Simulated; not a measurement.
The numbers below are computed, except where a source is named.
Neutral tennessine, 117 electrons, occupied as [Rn] 5f14 6d10 7s2 7p5 (a chosen configuration; the ground configuration is not known).

Code: a radial shooting solver on a logarithmic mesh with Libxc functionals. Model: Dirac Kohn-Sham, exchange-only B88, spin-unpolarised, spherical densities, point nucleus; open shells fill j = l - 1/2 first.

Energy parts (hartree):
total: -53835.8642
kinetic: 85096.3726
electron-nucleus: -156901.1657
Hartree: 18742.4654
exchange: -773.5364

Orbitals (lengths in bohr, moments of r in powers of bohr):
| orbital | occ. | eigenvalue (hartree) | <r> |
|---|---|---|---|
| 1s1/2 | 2 | -8053.586 | 0.008826 |
| 2s1/2 | 2 | -1676.512 | 0.03630 |
| 2p1/2 | 2 | -1623.375 | 0.02787 |
| 2p3/2 | 4 | -1102.048 | 0.04239 |
| 3s1/2 | 2 | -453.6126 | 0.09744 |
| 3p1/2 | 2 | -430.7604 | 0.09002 |
| 3p3/2 | 4 | -303.4786 | 0.1159 |
| 3d3/2 | 4 | -273.3217 | 0.09854 |
| 3d5/2 | 6 | -253.2129 | 0.1053 |
| 4s1/2 | 2 | -132.7823 | 0.2096 |
| 4p1/2 | 2 | -122.0871 | 0.2056 |
| 4p3/2 | 4 | -85.26526 | 0.2523 |
| 4d3/2 | 4 | -70.44055 | 0.2431 |
| 4d5/2 | 6 | -64.89706 | 0.2550 |
| 4f5/2 | 6 | -45.51353 | 0.2338 |
| 4f7/2 | 8 | -43.85896 | 0.2393 |
| 5s1/2 | 2 | -36.30100 | 0.4119 |
| 5p1/2 | 2 | -31.54369 | 0.4182 |
| 5p3/2 | 4 | -20.64632 | 0.5074 |
| 5d3/2 | 4 | -14.25967 | 0.5310 |
| 5d5/2 | 6 | -12.79478 | 0.5559 |
| 5f5/2 | 6 | -5.14935 | 0.6205 |
| 5f7/2 | 8 | -4.81392 | 0.6350 |
| 6s1/2 | 2 | -7.53803 | 0.8185 |
| 6p1/2 | 2 | -5.74320 | 0.8656 |
| 6p3/2 | 4 | -3.19704 | 1.082 |
| 6d3/2 | 4 | -1.18511 | 1.313 |
| 6d5/2 | 6 | -0.95732 | 1.401 |
| 7s1/2 | 2 | -0.85141 | 1.875 |
| 7p1/2 | 2 | -0.41532 | 2.224 |
| 7p3/2 | 3 | -0.13952 | 3.268 |

The highest occupied level is 7p3/2 at -3.796 eV. Summed over all electrons, <r^2> = 99.96 bohr^2, which gives a Langevin (diamagnetic) susceptibility term of -79.2 x 10^-6 cm^3/mol.

Cost: the calculation behind this took 0.32 s (wall time) on one thread (processor not recorded).
